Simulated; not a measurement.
Program: an electronic-structure code.

Input:

```yaml
crystal:
  periodic: [false, false, false]
  atoms:
    - { symbol: O, position_ang: [1.361342, 0.584794, -0.759727] }
    - { symbol: C, position_ang: [0.940718, -0.530123, -0.583477] }
    - { symbol: S, position_ang: [-0.684357, -1.033332, 0.01828] }
    - { symbol: Te, position_ang: [-1.872156, 1.082282, 0.270046] }
    - { symbol: H, position_ang: [1.535186, -1.470659, -0.769172] }
    - { symbol: H, position_ang: [-1.280734, 1.367048, 1.82404] }
magnetization:
  spin_polarized: true
  initial_magnetization: 1
basis:
  gaussian: { orbitals: def2-SVP }
hamiltonian:
  xc: pbe
  dispersion: d4
neb:
  order_check: false
  images: 5
  f_tol: 0.05
  max_iterations: 8
  initial_path: idpp
  spring: 0.5
  final_atoms:
    - { symbol: O, position_ang: [1.88380206, -1.28525939, -0.82282957] }
    - { symbol: C, position_ang: [0.97685637, -0.52873687, -0.59037436] }
    - { symbol: S, position_ang: [-0.58216893, -1.10243062, 0.1524053] }
    - { symbol: Te, position_ang: [-1.87440089, 0.96075261, 0.24758813] }
    - { symbol: H, position_ang: [0.97349441, 0.58163145, -0.79495376] }
    - { symbol: H, position_ang: [-1.37758401, 1.37405282, 1.80815426] }
```

Run as:

```bash
$ dft run input.yaml --threads 1 --pin off --max-ram 2048MiB --backend cpu --events-out ev --progress --plain --runs-dir out
```

**Question.** What happens when this is run?

**Answer.** The input was rejected before any iteration.

```
Error: a molecule whose nuclei and cores have a total charge of 56 cannot have a net charge of 0 together with 1 unpaired electrons
```

Time and hardware: the PBE-D4/def2-SVP path search behind this (6 atoms in its input) lasted 0.05 s of wall time on one thread of AMD EPYC 7R43 (Zen 3), with a peak memory of 0.05 GiB. The host was shared, so the time is rough. The program was a development build.
